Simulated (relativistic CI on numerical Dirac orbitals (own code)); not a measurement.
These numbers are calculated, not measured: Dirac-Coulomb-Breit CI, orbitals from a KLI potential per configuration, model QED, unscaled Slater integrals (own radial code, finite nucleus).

The strongest absorption lines from the ground level of an ion, among the configurations computed and to levels below about 866 eV (vacuum wavelength in Å, gf): 22.036 (0.082), 22.074 (1.7), 22.220 (3.9), 22.407 (3.2), 23.734 (0.9), 25.567 (0.26), 25.619 (0.36), 25.936 (0.33).

(1) Which ion is it?
A. Rg74+
B. Rg72+
C. Rg70+
D. Db66+

## Answers

(1) B. Rg72+ has 39 electrons and the ground level 4s2 4p6 4d3 2D_3/2; the strongest line goes to 4s2 4p6 4d2 4f 4G°_5/2. The pattern of lines fixes the number of electrons, and along that sequence the line energies rise steadily with the charge (about as its square where n changes within one kind of shell, about linearly where n is kept but much faster in heavy ions where fine structure, which grows about as Z⁴, sets the gap, and irregularly where shells cross), which fixes Z. Configurations outside the model, such as inner-shell arrays, can give stronger lines. At this charge energies of transitions that change n are usually good to better than 1 %, and those within a shell (Δn = 0) to a few per cent.

LS names give the leading component of a level, which can be under half, so a name can repeat, a term be missing and a line seem to break the LS rules.

Run time: the calculation behind this took 1.2 s on one thread of Intel Xeon 6975P-C (Granite Rapids). The host was shared with other jobs, which can slow a run.
